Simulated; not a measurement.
All-electron atom: Fr53+ in [Ar] 3d10 4s2 4p4. Method: scalar-relativistic Kohn-Sham, LDA (Slater exchange, VWN5 correlation), spin-polarised, spherical densities, finite nucleus; open shells are filled with parallel spins first (spin-orbit coupling, left out, can overturn this in heavy ions); Fermi nuclear charge, rms radius 5.6951 fm; computed with a radial shooting solver on a logarithmic mesh with Libxc functionals.

Radial electron density D(r) = 4 pi r^2 rho(r):

r (bohr)  D(r) (e/bohr)  spin D(r)
0.002131          43.70    0.00175
0.002403          50.14    0.00280
0.002709          57.18    0.00437
0.003055          64.76    0.00670
0.003444          72.78     0.0101
0.003852          80.52     0.0147
0.004343          88.90     0.0218
0.004897          97.09     0.0320
0.005521          104.8     0.0466
0.006225          111.6     0.0672
0.007019          117.2     0.0960
0.007914          121.2      0.136
0.008852          123.2      0.186
0.009981          123.5      0.257
0.01125           121.8      0.351
0.01269           118.7      0.471
0.01431           114.8      0.622
0.01613           111.1      0.802
0.01804           109.1      0.995
0.02034           109.5       1.22
0.02293           113.4       1.44
0.02586           121.3       1.63
0.02916           132.5       1.75
0.03287           145.1       1.76
0.03677           156.0       1.63
0.04146           163.7       1.34
0.04674           165.0      0.909
0.0527            159.2      0.437
0.05942           147.6     0.0749
0.067             134.2    0.00964
0.07494           124.7      0.348
0.08449           121.6       1.15
0.09526           127.0       2.23
0.1074            137.4       3.16
0.1211            145.8       3.46
0.1365            144.8       2.84
0.154             130.7       1.52
0.1722            107.9      0.334
0.1942            80.26     0.0668
0.2189            57.38       1.47
0.2468            43.47       4.25
0.2783            36.88       7.17
0.3138            32.54       8.74
0.3509            26.95       8.33
0.3957            18.89       6.31
0.4461            10.83       3.79
0.503             4.943       1.79
0.5672            1.756      0.655
0.6395           0.4736      0.181
0.7153           0.1062     0.0417
0.8064          0.01550    0.00623
0.9093         0.001564   0.000644
1.025         0.0001044  0.0000440

D(r) has 3 maxima, at r = 0.00951, 0.0449, 0.127 bohr, and minima at 0.0189, 0.0831 bohr, inside which lie 1.86, 10.89 electrons.

The run behind this took 0.17 s of wall time on one thread (processor not recorded).
